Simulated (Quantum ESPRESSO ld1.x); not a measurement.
Values are calculated unless marked as measured or tabulated.
Problem. Species: Pa LXX. Configuration: [Ar] 3d4. Code: ld1.x of Quantum ESPRESSO 7.5. Model: scalar-relativistic Kohn-Sham, PBE, spin-unpolarised, spherical densities, point nucleus. Some entries of the table are withheld. Estimate them.

orbital,occ.,eigenvalue (Ry),<1/r> (bohr^-1),r(max) (bohr)
1s,2,-8701.6375,120.7,0.0083
2s,2,(1),28.57,0.049
2p,6,-1673.0817,23.95,0.042
3s,2,-733.4342,11.04,0.136
3p,6,-660.1682,9.739,(2)
3d,4,(3),9.054,0.110

Solution. 
(1) 2s eigenvalue (Ry): -1929.9296
(2) 3p r(max) (bohr): 0.137
(3) 3d eigenvalue (Ry): -604.3212

The calculation behind this took 0.65 s of wall time on one thread (processor not recorded).
